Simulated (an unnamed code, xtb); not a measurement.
# Relative energy of two isomers of C3H4Be

Structure a: `[BeH][C]#CC`, a singlet. Structure b: `[BeH][CH]=C=C`, a singlet. Both are isolated molecules in the gas phase, relaxed with B3LYP-D3(BJ)/def2-SVP.

a (Å):

```csv
atom,x (Å),y (Å),z (Å)
C,-0.1136,1.0058,0.4822
C,-1.0050,0.2284,0.8064
C,0.9441,1.9280,0.0977
Be,-2.1844,-0.8008,1.2351
H,-3.1473,-1.6415,1.5852
H,1.3025,1.7166,-0.9233
H,0.5883,2.9714,0.1211
H,1.8059,1.8500,0.7808
```

b (Å):

```xyz
8

C    -0.3283   -0.1801    0.6769
C    -0.2878    0.9275   -0.0331
C    -0.2346    2.0717   -0.6745
Be   -0.1121    0.0524    2.3092
H    -0.4962   -1.1287    0.1454
H     0.0653    0.2916    3.6026
H     0.7118    2.4584   -1.0668
H    -1.1379    2.6651   -0.8512
```

Energies in hartree; the thermal terms are from B3LYP-D3(BJ)/def2-SVP harmonic frequencies (ideal gas, rigid rotor, one conformer each, 298.15 K, 1 atm) and include the zero-point energy:

|  | a | b |
| --- | --- | --- |
| E, CCSD(T)/def2-TZVP | −131.156064 | −131.134993 |
| zero-point energy | 0.055181 | 0.053415 |
| H(298 K) − E | 0.061344 | 0.059444 |
| G(298 K) − E | 0.029804 | 0.026576 |

**Question.** Work out ΔE, ΔE₀, ΔH and ΔG for a → b in kcal/mol (1 Eh = 627.51 kcal/mol) and the equilibrium ratio [b]/[a].

**Answer.** 1. ΔE = −131.134993 − (−131.156064) = +0.021071 Eh = +13.22 kcal/mol.
2. ΔE₀ = ΔE + ΔZPE = +0.021071 + (−0.001766) Eh = +12.11 kcal/mol.
3. ΔH = ΔE + (−0.001900) Eh = +12.03 kcal/mol.
4. ΔG = ΔE + (−0.003228) Eh = +11.20 kcal/mol, so ΔS = (ΔH − ΔG)/T = +11.7 J/(mol K).
5. kT = 0.9442 mEh, so K = [b]/[a] = exp(−ΔG/kT) = exp(−18.90) ≈ 6.2 × 10^−9.

Structure a is favoured at this temperature. An error of 1 kcal/mol in ΔG would change K by a factor of 5.4. Mirror images and further conformers aren't counted.

As drawn, b has 2 C=C in place of 1 C≡C, 1 C–C.

Other levels gave ΔE = +10.1 (B3LYP-D3(BJ)/def2-SVP); +14.0 (HF/def2-TZVP); +16.2 (MP2/def2-TZVP) kcal/mol. The correlated steps freeze 3 core orbitals; the last core shell of Be is correlated, in a basis made for valence electrons. Programs: unnamed code.

Hardware: 12 runs behind this (inputs of 8 atoms), on one thread of Arm Neoverse V2. The unnamed code was a development build.
